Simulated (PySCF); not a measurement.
Several orderings of computed values.

Species are written as SMILES; each is one conformer at its optimised geometry, gas phase, non-relativistic unless stated; the electronic structure was computed with PySCF and density fitting.

Dipoles, sizes and rotational constants follow the conformer. The torsions of the flexible species, by atom-mapped SMILES:
- `[CH:1]#[C:2][C:3](=[CH2:4])[C:5]([CH3:6])=[S:7]`: C2–C3–C5–C6 3°
- `[CH2:1]=[N:2][c:3]1[cH:4][s:5][cH:6][cH:7][c:8]1=[O:9]`: C1–N2–C3–C4 -136°
- `[H]/[N:6]=[C:4](/[CH2:3][N:2]=[CH2:1])[CH3:5]`: C1–N2–C3–C4 121°, N2–C3–C4–C5 54°
- `[CH3:1][S:2][Si:3]([NH2:4])([NH2:5])[F:6]`: C1–S2–Si3–N4 -169°, H–N4–Si3–S2 -53°, H–N4–Si3–S2 83°, H–N5–Si3–S2 49°, H–N5–Si3–S2 -171°
- `[H]/[N:1]=[CH:2]\[C@@H:3]1[CH2:4][CH2:5][NH:6]1`: N1–C2–C3–C4 100°
- `[OH:1][c:2]1[cH:3][nH:4][c:5]2[cH:6][cH:7][s:8][c:9]12`: H–O1–C2–C3 180°
- `[CH:1]#[C:2][c:3]1[cH:4][c:5]([O:6][CH3:7])[s:8][n:9]1`: C4–C5–O6–C7 0°

Question: Rank by electronic spatial extent ⟨r²⟩ about the centre of nuclear charge, lowest first (PBE0/def2-SVPD at GFN2-xTB geometries).
A. `CS[Si](N)(N)F`
B. `C=C(C(=S)C)C#C`
C. `[H]/N=C\[C@@H]1CCN1`
D. `C=Nc1csccc1=O`
E. `[SiH3]c1cncpc1`
F. `C/N=C/C#N`
G. `[H]/N=C(\C)CN=C`
H. `c1cc2c(s1)c(O)c[nH]2`

Answer: F (500 bohr²), C (563 bohr²), G (653 bohr²), A (902 bohr²), B (979 bohr²), E (1173 bohr²), H (1194 bohr²), D (1300 bohr²).

Question: Rank by HOMO energy, lowest first (PBE0/def2-SVPD at GFN2-xTB geometries).
A. `[SiH3]C1=CN=CP=C1`
B. `C#CC(=C)C(C)=S`
C. `C(#N)/C=N/C`
D. `Oc1c[nH]c2ccsc12`

Answer: C (-8.31 eV), A (-7.12 eV), B (-6.47 eV), D (-5.61 eV).

Question: Give the two extremes of that set in hartree.

Answer: `C/N=C/C#N`: -0.306 Eh; `Oc1c[nH]c2ccsc12`: -0.206 Eh.

Question: Rank by dipole moment, lowest first (PBE0/def2-SVPD at GFN2-xTB geometries).
A. `Oc1c[nH]c2ccsc12`
B. `N[Si](SC)(F)N`
C. `[H]/N=C\[C@@H]1CCN1`
D. `C#CC(=C)C(C)=S`
E. `C#Cc1cc(OC)sn1`
F. `C/N=C/C#N`
G. `[SiH3]c1cncpc1`
H. `c1cc(=O)c(cs1)N=C`

Answer: G (1.57 D), B (1.78 D), A (2.19 D), D (2.58 D), H (2.84 D), C (3.72 D), E (3.95 D), F (4.56 D).

Question: By how much do the two ends of that ranking differ?

Answer: By 2.99 D, between `C/N=C/C#N` and `[SiH3]c1cncpc1`.

Question: Rank by static isotropic polarisability, highest first (PBE0/def2-SVPD at GFN2-xTB geometries).
A. `C(=C)(C(C)=S)C#C`
B. `[Si](F)(N)(SC)N`
C. `C#Cc1cc(OC)sn1`
D. `n1cc(cpc1)[SiH3]`

Answer: D (103.7 au), C (101.0 au), A (93.8 au), B (74.5 au).

Question: Rank by smallest rotational constant, lowest first (GFN2-xTB).
A. `C=Nc1csccc1=O`
B. `C/N=C/C#N`
C. `[H]/N=C\[C@@H]1CCN1`
D. `[SiH3]c1cncpc1`
E. `[H]/N=C(\C)CN=C`
F. `CS[Si](N)(N)F`

Answer: A (0.839 GHz), D (0.950 GHz), F (1.542 GHz), E (2.001 GHz), B (2.369 GHz), C (2.431 GHz).

Question: Rank by lowest singlet excitation, highest first (TDDFT PBE0/def2-SVPD at GFN2-xTB geometries).
A. `c12c(c(c[nH]1)O)scc2`
B. `[H]/N=C\[C@@H]1CCN1`
C. `C/N=C/C#N`
D. `CS[Si](N)(N)F`
E. `C#CC(=C)C(C)=S`

Answer: D (5.80 eV), B (5.20 eV), A (4.59 eV), C (4.29 eV), E (2.03 eV).

Question: Give the two extremes of that set as wavelengths.

Answer: `C#CC(=C)C(C)=S`: 612 nm; `CS[Si](N)(N)F`: 214 nm.

Timing: 9 timed runs behind this (TDDFT PBE0/def2-SVPD; inputs of 9 to 14 atoms) needed 9.3 to 82 s of wall time each (median 31 s), on one thread of various AMD EPYC, Arm Neoverse and Intel Xeon processors (where recorded). Some hosts were shared with other jobs, which can slow a run.
